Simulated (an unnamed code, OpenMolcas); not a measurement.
# A ladder of methods for C3H3BN2 (SMILES CB(C#N)C#N)

The species is C3H3BN2 (9 atoms), meant as a singlet with charge 0. As SMILES, `CB(C#N)C#N`. The coordinates come from a PBE0-D4/def2-TZVP relaxation.

```xyz
9

C    -0.3940   -0.5809    0.9852
B     0.1615    0.1584   -0.2510
C     0.8280   -0.5990   -1.4041
N     1.3274   -1.1985   -2.2523
C     0.0222    1.6763   -0.4065
N    -0.0948    2.8197   -0.4906
H    -1.4339   -0.8437    0.7302
H     0.1167   -1.5213    1.1941
H    -0.4447    0.0428    1.8780
```

Each level gives the energy change with the C1–H8 bond stretched from 1.090 to 1.635 Å (eV). The values are calculated.

```csv
level,kind,program,value (eV)
BLYP/def2-SVP (restricted),GGA,OpenMolcas,1.83
M06-L/def2-SVP (restricted),meta-GGA,OpenMolcas,2.07
r2SCAN/def2-SVP (restricted),meta-GGA,OpenMolcas,2.02
PBE0/def2-SVP (restricted),global hybrid,OpenMolcas,2.07
r2SCAN0/def2-SVP (restricted),hybrid meta-GGA,unnamed code,2.14
HSE06/def2-SVP (restricted),range-separated hybrid,unnamed code,2.06
RPA@PBE/def2-SVP (restricted),RPA,unnamed code,1.95
CCSD/def2-SVP (restricted),coupled cluster or CI,unnamed code,2.05
```

The first shape isn't each level's own minimum. The values span 1.83 to 2.14 eV.

Wall time of the runs with 9 atoms in the input: unnamed code (8 runs), 4.5 to 18 s each on one thread of AMD EPYC 9R45 (Zen 5). Each time covers all that its run computed. The hosts were shared, and the unnamed code was a development build.
